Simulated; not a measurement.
## Reading a saddle point

A first-order saddle point of BH$_{5}$O$_{2}$F$_{2}$, singlet, PBE0-D4/def2-TZVP, with one imaginary mode of 1169i cm⁻¹:

```xyz
10
angstrom
B -0.4063 -0.1216 -0.3166
H -0.4270 -0.2599 1.0284
O -0.2832 -1.3807 -0.8408
O -1.4204 0.7082 -0.7335
H 1.5364 0.4289 0.4759
F 0.9972 0.6734 -0.4800
H 0.5031 -0.2143 1.3892
F 1.6197 0.0283 1.5600
H -0.7515 -1.4703 -1.6740
H -1.3679 1.6080 -0.4087
```

Program: an electronic-structure code. Basis: def2-TZVPP and def2-QZVPP. Cores are frozen in the correlated methods. Extrapolation: Hartree–Fock as exp(−7.88 √X), correlation as X^−2.97.

Problem. Which contacts change along the imaginary mode, and what lies on either side? (Judge from chemistry; the calculation decides.)

Solution. The calculation gives: The step is BH₃O₂ ([OH][BH][OH]) + HF + HF → BH₂O₂F ([OH][B]([OH])[F]) + HF + H₂, with the molecules in contact on both sides. Shortening one way: B1–F6, H2–H7, H5–F8; lengthening the same way: B1–H2, H5–F6, H7–F8.
```tsv
pair	one side (Å)	saddle (Å)	other side (Å)
B1–F6	3.09	1.62	1.35
H2–H7	2.79	1.00	0.75
H5–F8	1.67	1.16	0.93
B1–H2	1.19	1.35	3.08
H5–F6	0.94	1.12	1.82
H7–F8	0.96	1.16	2.67
```

Problem. Which side is lower, and how far does the saddle lie above each? (To be estimated.)

Solution. Computed: The side with B1–F6, H2–H7, H5–F8 short is lower by 16.56 kcal/mol; the saddle lies 53.15 kcal/mol above it and 36.58 kcal/mol above the other (CCSD(T) at an estimated basis limit (MP2 extrapolated from triple and quadruple zeta, plus CCSD(T) − MP2 in triple zeta); electronic energies).

No T1 diagnostic of these runs exceeds 0.013.

Labels in which every atom is bracketed show which atoms are joined, not bond orders.

For scale, one of the runs: CCSD(T)/def2-TZVPP, 225 basis functions, launched by `dft run in.yaml --threads 4 --pin off --events-out ev --progress --plain --max-ram 9574MiB`. The run took 2.7 min on 4 CPU threads of an Intel Xeon (shared host), with 4.2 GiB of host memory at its peak.
